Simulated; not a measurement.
Results of a calculation; reference values are marked as such.
All-electron atom: Ts I in [Rn] 5f14 6d10 7s2 7p3 6f2 (a chosen configuration; the ground configuration is not known). Level of theory: Dirac Kohn-Sham, LDA (Slater exchange, Perdew-Zunger correlation), spin-unpolarised, spherical densities, point nucleus; open shells are shared between the two j in proportion to 2j + 1 (a radial shooting solver on a logarithmic mesh with Libxc functionals).

Normalised radial functions P(r) = r R(r) (large component), r in bohr:

| r | 7s1/2 | 7p3/2 |
|---|---|---|
| 0.001053 | 0.0833 | 0.0016 |
| 0.0018 | 0.0946 | 0.0040 |
| 0.003076 | 0.0936 | 0.0097 |
| 0.005257 | 0.0658 | 0.0223 |
| 0.008985 | -0.0034 | 0.0463 |
| 0.01548 | -0.0998 | 0.0796 |
| 0.02646 | -0.1212 | 0.0879 |
| 0.04522 | 0.0511 | 0.0037 |
| 0.07729 | 0.1722 | -0.1202 |
| 0.1321 | -0.1697 | 0.0212 |
| 0.2258 | -0.0193 | 0.1371 |
| 0.3859 | 0.2607 | -0.2221 |
| 0.6648 | -0.4869 | 0.1724 |
| 1.136 | 0.4211 | 0.1753 |
| 1.942 | 0.8275 | -0.6056 |
| 3.319 | 0.2093 | -0.5489 |
| 5.673 | 0.0080 | -0.1132 |
| 9.697 | 0.0000 | -0.0039 |
| 16.57 | 0.0000 | 0.0000 |
| 28.55 | 0.0000 | 0.0000 |

7s1/2: eigenvalue -34.485 eV, 6 radial nodes at r = 0.00880, 0.0403, 0.106, 0.229, 0.460, 0.957 bohr, <r> = 1.83 bohr, 90 % of the charge inside 2.60 bohr. 7p3/2: eigenvalue -12.541 eV, 5 radial nodes at r = 0.0459, 0.127, 0.279, 0.576, 1.28 bohr, <r> = 2.77 bohr, 90 % of the charge inside 4.01 bohr.

The calculation behind this needed 0.27 s of wall time on one thread (processor not recorded).
